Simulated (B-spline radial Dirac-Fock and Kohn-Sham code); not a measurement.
**K emission of Th⁶⁺**

System: the Th⁶⁺ ion, [Xe] 4f14 5d10 6s2 6p4.

Input of the calculation (task.json; shells as n, l, electrons):

```json
{"items": [{
  "Z": 90,
  "q": 6,
  "cfg": [[1, 0, 2], [2, 0, 2], [2, 1, 6], [3, 0, 2], [3, 1, 6], [3, 2, 10], [4, 0, 2], [4, 1, 6], [4, 2, 10], [4, 3, 14], [5, 0, 2], [5, 1, 6], [5, 2, 10], [6, 0, 2], [6, 1, 4]],
  "A": 232,
  "rrms": 5.7848,
  "do": ["binding", "quiet", "decay"],
  "holes": ["K", "L1", "L2", "L3", "M1", "M2", "M3", "M4", "M5", "N1", "N2", "N3", "N4", "N5", "N6", "N7"]
}]}
```

Launch: `python xray_run.py task.json out`

Method: independent-particle rates on relativistic LDA orbitals of the hole state (multipoles up to L = 3, Coulomb Auger matrix elements, transition energies from Dirac-Fock). Computed with a radial B-spline solver.

```
line  multipole  energy (eV)  rate (s⁻¹)  share (%)
K-L1         M1      89165.1    1.23e+14     0.0973
K-L2         E1      89950.0    3.76e+16       29.8
K-L3         E1      93342.7    6.09e+16       48.2
K-M1         M1     104451.6    3.93e+13     0.0311
K-M2         E1     104805.4    6.88e+15       5.44
K-M3         E1     105589.5    1.35e+16       10.7
K-M4         E2     106150.0    2.33e+14      0.184
K-M5         E2     106308.7    2.69e+14      0.213
K-N2         E1     108466.0    1.71e+15       1.35
K-N3         E1     108669.9    3.46e+15       2.74
K-N4         E2     108924.6    6.73e+13     0.0533
K-N5         E2     108962.3    7.80e+13     0.0617
K-O2         E1     109409.0    4.01e+14      0.317
K-O3         E1            –    8.12e+14      0.643
K-P2         E1     109626.1    5.78e+13     0.0458
K-P3         E1     109635.9    1.20e+14     0.0948
```

The listed lines hold 100.0 % of the radiative rate. A dash stands for an energy that rests on an unreliable hole state. The radiative width is 83.1 eV in the length form and 85.1 eV in the velocity form; the two differ because the transition energies are not eigenvalue differences of the potential that gave the orbitals. Kα2/Kα1 is 0.617 and Kβ/Kα is 0.281.
